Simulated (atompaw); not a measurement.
**Pd (Z = 46): PAW (atompaw) pseudisation with LDA (PW92), non-relativistic reference atom.**

- Element: Pd (Z = 46)
- Generator: atompaw 4.2.0.5
- Type: PAW
- Functional: LDA (PW92)
- Relativity: non-relativistic
- Frozen core: [Kr]
- Valence charge: 10
- Reference configuration: 4d10 5s0
- Partial waves: 5s (bound, empty); 5s channel at 0.85 Ry; 5p channel at 0.15 Ry; 4d (bound); 4d channel at 1.4 Ry; 4f channel at -0.15 Ry; 4f channel at 2.35 Ry
- Local potential: troulliermartins scheme with l = 4 at 0 Ry, radius 2.20 bohr
- Core correction: smooth core density matched at 2.55 bohr
- Augmentation charge: besselshape compensation charge, radius 2.00 bohr; PAW radius 2.60 bohr; waves and projectors: bloechl

All-electron outer shells of the reference configuration (LDA (PW92), non-relativistic, ld1.x):

```
shell  level (eV)  outermost node (bohr)  outermost maximum (bohr)
   4d       -4.37                   0.45                      1.09
   5s       -3.09                   1.19                      2.81
```

**Question.** Does the generator finish with these settings?

**Answer.** Yes, a potential is produced.

**Question.** Estimate the cutoffs (Ry, on a coarse ladder) from which the occupation-weighted sum of valence levels, in a spherical-Bessel basis at the reference potential, stays within 10 and 1 mRy of its value at 400 Ry.

**Answer.** 35 Ry and 40 Ry.

**Question.** Does the potential have ghost states?

**Answer.** Ghost state, extra bound levels that the all-electron valence spectrum of the same l lacks: s at -15.9 eV. A true bound ghost makes a file unfit for plane-wave use. The logarithmic derivative shows an extra or strongly shifted pseudo pole above the reference energy (p near 1.39 Ry).

**Question.** Is the overlap operator S = 1 + Σ q|β⟩⟨β| positive definite (Bessel basis up to 400 Ry)?

**Answer.** Barely: its lowest eigenvalue is 0.005 (s channel).

Timing: the atompaw run behind this needed 0.96 s (wall time) on one thread (processor not recorded).
